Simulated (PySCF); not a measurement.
## Finite-field polarisability of O⁻ (oxygen, charge -1)

[He] 2s2 2p5, 2P determinant. Calculation: PySCF 2.14, in aug-cc-pCVTZ-DK with one added diffuse shell each of s, p, d, f type (8s7p5d3f, 75 functions); scalar relativity by spin-free X2C-1e. Frozen: 1s2. Energy changes in a uniform field (μhartree):

```
axis  F (au)        HF       MP2      CCSD   CCSD(T)
   x  0.0039   -99.402  -136.907  -130.004  -144.058
   x  0.0078  -398.037  -548.525  -521.102  -577.842
   y  0.0029   -99.448  -151.552  -141.236  -168.674
   y  0.0058  -403.225  -615.850  -572.873  -687.287
```

By symmetry the remaining axis equals y.

Q: Derive α along x at CCSD(T) from the two fields.

A: With ΔE = −αF²/2 − γF⁴/24, α = −(16 ΔE(F) − ΔE(2F))/(6F²) = 18.92 bohr³.

Q: And the mean polarisability at each level?

A: The components xx, yy, zz at CCSD(T) are 18.92, 39.86, 39.86, the third axis being equal by symmetry to one of the two computed. Means: HF 20.05, MP2 29.90, CCSD 27.98, CCSD(T) 32.88 bohr³.
